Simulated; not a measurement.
Born–Oppenheimer molecular dynamics of CH₆ClNOSi (11 atoms, charge 0, multiplicity 1). It starts at the highest image of a converged band. Of that band: Neighbouring images differ by up to 2.3 eV, so the band resolves the path poorly. A vibrational analysis at the climbing image gives one clearly imaginary mode, 1031i cm⁻¹: a first-order saddle point.

Computed with RKS B3LYP-D4/cc-pVDZ.

```
ensemble                      : NVE (velocity Verlet)
time step                     : 0.5 fs
steps asked                   : 200
starting velocities drawn for : 300 K
seed                          : 4596
```

First frame:

```xyz
11
Properties=species:S:1:pos:R:3
N -1.541 -0.076 -0.759
Si 0.184 -0.035 -1.023
C 1.135 0.565 0.520
O 0.793 -1.025 1.654
Cl 0.317 1.926 1.295
H -2.053 0.803 -0.769
H -2.067 -0.786 -1.260
H 0.633 -1.418 -1.347
H 0.646 0.920 -2.090
H 1.649 -0.344 1.386
H 0.369 -0.587 2.414
```

Problem. What does the run give?

Solution. All steps were run.

```json
{"steps done": "200", "time covered": "100 fs", "mean temperature over the second half": "1436 K", "spread of the potential energy over the second half": "39.5 meV per atom", "mean potential energy of the second half above the start": "-120.2 meV per atom"}
```

The conserved energy stayed within 0.62 meV per atom of its start (net change -0.15 meV per atom), so the integration is sound. The kinetic energy rose, since the run started high on the potential surface and went downhill. A run of 0.1 ps of so small a system gives no equilibrium averages. The orbitals stay closed-shell, which can raise the energy where a bond breaks towards radicals; this wasn't checked here.

Problem. What happens to the structure?

Solution. Between its relaxed ends the band would form O4–H10 and break C3–H10. These pairs go: O4–H10 1.13 → 2.01 Å, C3–H10 1.36 → 1.25 Å. In the last frame they stand as before the step (other bonds may differ from the relaxed reactants and products). Also joined: C3–O4 1.98 → 1.48 Å. It ends as one piece, CH6ClNOSi. Pairs count as bonded within 1.25 times the sum of covalent radii (0.12 Å more for H–H). Another seed would give other details.

Problem. How do temperature and energy run in time?

Solution. 
```
time (fs)  T (K)  potential energy less start (eV)  conserved less start (meV/atom)
        0    300                             0.000                             0.00
        8    202                             0.115                             0.05
       16    740                            -0.510                             0.14
       24   1603                            -1.516                            -0.07
       32   1381                            -1.259                            -0.15
       40   2031                            -2.017                            -0.36
       48   1402                            -1.288                            -0.50
       56   1597                            -1.513                            -0.37
       64    987                            -0.798                             0.14
       72   1947                            -1.920                            -0.38
       80   1862                            -1.822                            -0.43
       88   1312                            -1.177                             0.03
       96   1239                            -1.094                            -0.09
```

Time of the run: 5.9 min on 2 threads of Intel(R) Xeon(R) 6975P-C (Granite Rapids) (shared host), peak memory 0.27 GiB.
